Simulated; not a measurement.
Spin states of RuH2, started bent 150. Each multiplicity (1, 3, 5, 7) was relaxed separately from this start (or a copy with other small noise):

```xyz
3

Ru    -0.0203     0.0023    -0.3025
H      1.7214    -0.0338     0.1134
H     -1.7011     0.0315     0.1891
```

Charge 0. Energies are electronic, without zero-point terms. Only these multiplicities were tried. The multiplicity alone is fixed; the spatial state is the one that the search reached.

Results with B3LYP (VWN5)/def2-TZVP with def2 ECPs (unrestricted):

```csv
state,ΔE (kcal/mol),<S²>,point group,bonding,Hessian
broken-symmetry M_S = 0 state,7.6,0.98,C2v,"same bonds, bent, 98°",minimum
triplet,0.0,2.01,C2v,"same bonds, bent, 99°",minimum
quintet,17.5,6.01,C2v,"same bonds, bent, 141°",minimum
septet,91.3,12.00,C2v,"same bonds, bent, 88°",minimum
```

- broken-symmetry M_S = 0 state: distances Ru1–H2 1.575 Å, Ru1–H3 1.575 Å; angles at Ru1 98°.
- triplet: distances Ru1–H2 1.581 Å, Ru1–H3 1.581 Å; angles at Ru1 99°.
- quintet: distances Ru1–H2 1.696 Å, Ru1–H3 1.696 Å; angles at Ru1 141°.
- septet: distances Ru1–H2 1.798 Å, Ru1–H3 1.797 Å; angles at Ru1 88°.

Spin–orbit coupling is left out, which matters for heavy atoms.
broken-symmetry M_S = 0 state: With <S²> = 0.98, this M_S = 0 solution mixes singlet and triplet and is not a pure singlet.
